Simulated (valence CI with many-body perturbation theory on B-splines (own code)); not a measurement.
## Ra XLIX in three bases

Computed by relativistic CI+MBPT: four valence electrons over a frozen Dirac-Fock core [Kr], radial functions for each j: 7 s, 7 p, 8 d, 6 f, 4 g, 1 h, with the one-electron correlation potential Σ1 (screened to all orders), the two-electron term Σ2, the three-electron term Σ3, Breit, model QED; selected single and double excitations, second order for the rest (own B-spline code, finite nucleus).

No measured spectrum was set against this ion. As an estimate, large intervals hold to a few tenths of a per cent, small ones and those within an open d or f shell to about a per cent. Only levels of the ground parity were solved; by the run's estimate the other parity begins above the list, which can be wrong where configurations are misplaced.

The reference run has the lowest level (4d3/2^4) J=0 and an ionisation energy of 2663.71 eV. Its largest variational space holds 18507 state functions.

Levels are named by their leading jj configuration (3d3/2^4 stands for four electrons in 3d with j = 3/2), which in mixed levels can hold well under half, so a name can repeat and another be missing. Letters in brackets count levels of one name in rising energy.

Changed runs:
A. basis 6 s, 6 p, 5 d, 5 f, 1 g
B. basis 5 s, 5 p, 4 d, 4 f

Excitation energies of the reference run in cm⁻¹, and shifts in cm⁻¹:

| Level | Reference | A | B |
| --- | --- | --- | --- |
| (4d3/2^3 4d5/2) J=1 | 333977 | -253 | -523 |
| (4d3/2^3 4d5/2) J=4 | 385488 | -25 | +242 |
| (4d3/2^3 4d5/2) J=2 | 396732 | -100 | +338 |
| (4d3/2^3 4d5/2) J=3 | 409066 | -65 | +453 |
| (4d3/2^2 4d5/2^2) J=2 [a] | 703548 | -296 | -339 |
| (4d3/2^2 4d5/2^2) J=0 [a] | 703777 | -283 | -641 |
| (4d3/2^2 4d5/2^2) J=4 [a] | 718334 | -248 | -293 |
| (4d3/2^2 4d5/2^2) J=3 [a] | 723394 | -292 | -246 |
| (4d3/2^2 4d5/2^2) J=5 | 741487 | -145 | +141 |
| (4d3/2^2 4d5/2^2) J=6 | 756271 | -53 | +407 |
| (4d3/2^2 4d5/2^2) J=1 | 759310 | -147 | +369 |
| (4d3/2^2 4d5/2^2) J=3 [b] | 771132 | -82 | +627 |
| Ionisation energy (eV) | 2663.71 | -0.07 | -0.15 |

Run times: 3 timed runs behind this took 46 to 78 s of wall time each, on one thread of Arm Neoverse N1. The hosts were shared with other jobs.
